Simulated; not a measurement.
Someone proposes this structure and relaxes it. Cu2F2, start arrangement: cis-bent.

```xyz
4

Cu    -0.8222     0.0000    -1.3200
Cu    -0.8222     0.0000     1.3200
F      0.8222     0.0000    -2.2650
F      0.8222     0.0000     2.2650
```
Charge 0, spin multiplicity 1.

The numbers are results of B3LYP (VWN5)-D3(BJ)/def2-TZVP, restricted, not measurements.

After 8 energy evaluations the energy has fallen by 0.285 eV and the network of the start is kept, and the end is a cis-bent chain F–Cu–Cu–F. The end point (C2v): saddle of order 2, 83i, 49i cm⁻¹. The lowest imaginary mode moves mainly F4, F3. The symmetry of the start probably held the run here.
Displaced along the imaginary mode, the structure relaxes by a further 1.82 eV and now the atoms rearrange to a network that is planar, 4 bonds (2 Cu with 2 neighbours, 2 F with 2 neighbours). No longer counted as bonds: Cu1–Cu2 (2.61 → 2.52 Å). Newly counted as bonds: Cu1–F4 (3.64 → 1.99 Å), Cu2–F3 (3.64 → 1.99 Å). The end point (D2h): minimum.

Final geometry:
```xyz
4

Cu     0.0036    -1.0922    -0.6270
Cu    -0.0033     1.0922     0.6270
F     -0.0006     0.7657    -1.3337
F      0.0002    -0.7657     1.3337
```

Bonds are judged by distance (1.2 times the sum of covalent radii, 1.32 for bridging hydrogen, 1.5 where pieces are held stiffly; atoms across a flat four-ring of two O, N, S or halogen bridges, and doubly bridged s-block atoms, are not joined).
